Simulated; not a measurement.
Question: All-electron atom: At in [Hg] 6p5 (the NIST ground configuration). All-electron calculation, scalar-relativistic Kohn-Sham, exchange-only r2SCAN, spin-polarised, spherical densities, finite nucleus; open shells are filled with parallel spins first (spin-orbit coupling, left out, can overturn this in heavy ions); meta-GGA in the generalised Kohn-Sham scheme; Fermi nuclear charge, rms radius 5.5391 fm. Program: a radial shooting solver on a logarithmic mesh with Libxc functionals. Some entries of the table are withheld. Estimate them.

orbital,occ.,eigenvalue (hartree),<r> (bohr),<1/r> (bohr^-1)
1s up,1,-3526.933,0.01529,107.2
1s down,1,-3526.932,0.01529,107.2
2s up,1,-640.6058,0.06430,25.23
2s down,1,-640.6057,0.06430,25.23
2p up,3,-544.8910,0.05883,21.86
2p down,3,-544.8905,0.05883,21.86
3s up,1,-156.7629,0.1658,9.354
3s down,1,-156.7626,0.1658,9.354
3p up,3,-129.4907,0.1684,8.382
3p down,3,-129.4903,0.1684,8.382
3d up,5,-102.8449,0.1529,7.832
3d down,5,-102.8445,0.1529,7.832
4s up,1,-37.19956,0.3632,4.038
4s down,1,-37.19867,0.3632,4.038
4p up,3,-28.22570,0.3880,3.616
4p down,3,-28.22480,0.3880,3.616
4d up,5,-18.16515,0.4062,3.256
4d down,5,-18.16411,0.4062,3.256
4f up,7,-7.17893,0.4179,2.881
4f down,7,-7.17773,0.4179,2.881
5s up,1,-6.95115,0.7921,1.730
5s down,1,-6.94841,0.7923,1.729
5p up,3,-4.37024,0.8967,1.493
5p down,3,-4.36843,0.8967,1.493
5d up,5,(1),1.124,1.170
5d down,5,(2),1.120,1.173
6s up,1,-0.71461,1.994,(3)
6s down,1,-0.68122,1.985,(4)
6p up,3,-0.24118,2.630,0.4836
6p down,2,-0.20527,2.666,0.4795

Answer: 
(1) 5d up eigenvalue (hartree): -1.45922
(2) 5d down eigenvalue (hartree): -1.45460
(3) 6s up <1/r> (bohr^-1): 0.6483
(4) 6s down <1/r> (bohr^-1): 0.6532

The run behind this took 0.22 s of wall time on one thread (processor not recorded).
